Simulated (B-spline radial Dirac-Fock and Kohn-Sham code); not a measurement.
**Two-hole binding energies of Bk**

System: the Bk atom in the configuration [Rn] 5f9 7s2.

Level of theory: Dirac-Fock energy differences between relaxed states, corrected for Breit and QED terms; a radial B-spline solver. U is the two-hole binding energy less the two single-hole energies, the effective repulsion of the holes after relaxation. Each two-hole energy is an average over J within one jj subconfiguration.

| holes | E(a) (eV) | E(b) (eV) | E(ab) (eV) | U (eV) |
| --- | --- | --- | --- | --- |
| 1s⁻¹ 3p3/2⁻¹ | 131553.4 | 4988.9 | 136696.8 | 154.4 |
| 2p1/2⁻² | 24374.5 | 24374.5 | 49219.7 | 470.7 |
| 2p1/2⁻¹ 2p3/2⁻¹ | 24374.5 | 19438.4 | 44173.2 | 360.3 |
| 2s⁻¹ 3p3/2⁻¹ | 25270.4 | 4988.9 | 30385.4 | 126.1 |
| 2s⁻¹ 3d3/2⁻¹ | 25270.4 | 4359.1 | 29774.1 | 144.7 |
| 2s⁻¹ 3d5/2⁻¹ | 25270.4 | 4133.4 | ? | ? |
| 2p1/2⁻¹ 3p3/2⁻¹ | 24374.5 | 4988.9 | 29497.6 | 134.2 |
| 2p3/2⁻¹ 3s⁻¹ | 19438.4 | 6557.8 | 26130.3 | 134.1 |
| 2p3/2⁻¹ 3p1/2⁻¹ | 19438.4 | 6151.4 | 25738.5 | 148.7 |
| 2p3/2⁻¹ 3d3/2⁻¹ | 19438.4 | 4359.1 | 23943.5 | 146.0 |
| 4d3/2⁻² | 963.4 | 963.4 | 1962.7 | 35.9 |
| 4f7/2⁻² | 501.7 | 501.7 | 1040.3 | 36.9 |
| 5d3/2⁻¹ 5d5/2⁻¹ | 139.2 | 127.5 | 283.7 | 16.9 |
| 5d5/2⁻² | 127.5 | 127.5 | 271.6 | 16.5 |

Q: Give the missing two-hole energy and U.

A: E(ab) = 29539.3 eV and U = 135.5 eV.

Values without a named source are computed, but for edge energies of neutral atoms, which are taken from tables.
